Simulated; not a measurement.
Isolated molecules relaxed with PBE0-D4/def2-TZVP; ΔE leaves out vibrations. CCSD(T)/CBS adds triple-zeta CCSD(T) − MP2 to the extrapolated MP2 energy (def2 sets, frozen cores). For Ge outer-core shells are correlated without core-valence functions, which leaves a few kJ/mol of doubt a bond. Scalar relativity is left out up to krypton. One conformer a species, not always the lowest.

Reaction (redistribution): `C[Si](F)(F)[GeH3]` + `O[SiH](O)CF` → `C[Si](F)(F)F` + `O[SiH](O)[CH2][GeH3]`

```
               species  MP2/def2-QZVPP energy (Eh)
   `C[Si](F)(F)[GeH3]`                 -2606.26513
         `O[SiH](O)CF`                  -580.24751
        `C[Si](F)(F)F`                  -628.42792
`O[SiH](O)[CH2][GeH3]`                 -2558.19590
```

(1) Work out ΔE.

Largest T1 diagnostic among the species: 0.012.

## Answers

(1) ΔE = (-628.42792) + (-2558.19590) − (-2606.26513) − (-580.24751) = -0.11118 Eh = -3.03 eV. CCSD(T)/CBS gives -2.85 eV.

From PBE to PBE0 (25 % exact exchange), in def2-TZVPP and without D4, ΔE moves by −0.15 eV.

Wall time of a run on species here: PBE0-D4/def2-TZVP vibrational analysis, 71 s. It ran on 2 threads (processor not recorded). Development build of the program.
